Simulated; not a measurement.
Computed order of ionisation of uranium. At each step one electron was removed from each of the four highest sub-shells of the ion before, moves of one valence electron (up to charge 6) and mostly the configuration listed by NIST too were tried, and the lowest configuration was kept. Level of theory: scalar-relativistic Kohn-Sham, BLYP, spin-polarised, spherical densities, finite nucleus; Fermi nuclear charge, rms radius of each element as measured or else 0.836 A^(1/3) + 0.57 fm (a radial shooting solver on a logarithmic mesh with Libxc functionals). Open shells are filled with parallel spins first.

species  lowest configuration found                     NIST configuration  margin to the next tried (eV)  IE (eV)  NIST IE (eV)       kind
U                      [Rn] 5f4 7s2  [Rn] 5f3 6d1 7s2 lies 0.377 eV higher                          0.377    5.793         6.194       exp.
U+                     [Rn] 5f4 7s1      [Rn] 5f3 7s2 lies 0.095 eV higher                          0.095   11.686          11.6       exp.
U2+                        [Rn] 5f4                                   same                          0.841   19.938          19.8       exp.
U3+                        [Rn] 5f3                                   same                          4.663   33.078            37       exp.
U4+                        [Rn] 5f2                                   same                          8.280   47.623            46     theory
U5+                        [Rn] 5f1                                   same                         12.202   63.319            62  semi-emp.
U6+                            [Rn]                                   same                         14.124   92.264            89     theory
U7+                        [Hg] 6p5                                   same                         29.377   105.46           101     theory
U8+                        [Hg] 6p4                                   same                         30.291   118.91           116     theory
U9+                        [Hg] 6p3                                   same                         31.204   135.93           129     theory
U10+                       [Hg] 6p2                                   same                         28.853   150.28           158     theory
U11+                       [Hg] 6p1                                   same                         30.533   164.74           173     theory
U12+                           [Hg]                                   same                         32.437   213.90           210     theory
U13+             [Xe] 4f14 5d10 6s1                                   same                         72.343   232.21           227     theory

Reference values: NIST Atomic Spectra Database (exp. = measured, semi-emp. = semi-empirical, theory = theoretical value adopted there). Open shells are spherical and high-spin; term and fine-structure splittings are not resolved. Spin-orbit splitting is averaged out at the scalar-relativistic level.

Beside tabulated values, note that scalar-relativistic runs lack spin-orbit coupling.

Timing: 15 timed runs behind this took 0.22 to 0.29 s of wall time each (median 0.24 s), on one thread (processor not recorded).
